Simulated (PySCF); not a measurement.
A series of related compounds: `[Cl][Ti]([Cl])([Cl])[Cl]`, Cl4Ti; `[SiH3][O][Ti]([O][SiH3])([O][SiH3])[O][SiH3]`, H12O4Si4Ti; Ti(CH2SiH3)4, C4H20Si4Ti; Ti(NCS)4, C4N4S4Ti; Ti(OCF3)4 (FC(F)(F)[O][Ti]([O]C(F)(F)F)([O]C(F)(F)F)[O]C(F)(F)F, C4F12O4Ti); Ti(NCO)4 (SMILES O=C=[N][Ti]([N]=C=O)([N]=C=O)[N]=C=O).

- geometry: PBE0-D3(BJ)/def2-SVP
- NMR shieldings at B3LYP/pcSseg-1 (pcSseg-2 on Ti)/GIAO
- run in PySCF 2.14.0 with density-fitted response routines
- isolated molecule, single conformer, no relativistic terms, averaged over atoms made equivalent by symmetry, fast rotation or ring inversion

References, each an isolated molecule treated in the same way: ⁴⁹Ti against TiCl4.

Problem. How does the ⁴⁹Ti shift change along the series?

Solution. 
| compound | change | δ (ppm) | HOMO–LUMO gap (eV) |
| --- | --- | --- | --- |
| TiCl4 | base | 0 | 5.43 |
| Ti(OSiH3)4 | ligand (all four): Cl to OSiH3 | -992 | 6.79 |
| Ti(CH2SiH3)4 | ligand (all four): Cl to CH2SiH3 | 1266 | 5.40 |
| Ti(NCS)4 | ligand (all four): Cl to NCS | -897 | 3.70 |
| Ti(OCF3)4 | ligand (all four): Cl to OCF3 | -1100 | 6.64 |
| Ti(NCO)4 | ligand (all four): Cl to NCO | -898 | 5.06 |

Timing: 6 timed runs behind this (B3LYP/pcSseg-1 Ti:pcSseg-2 NMR shielding; inputs of 5 to 29 atoms) took 14 s to 3.3 min of wall time each (median 58 s), on 1 to 2 threads of various AMD EPYC and Intel Xeon processors (where recorded). Some hosts were shared with other jobs.
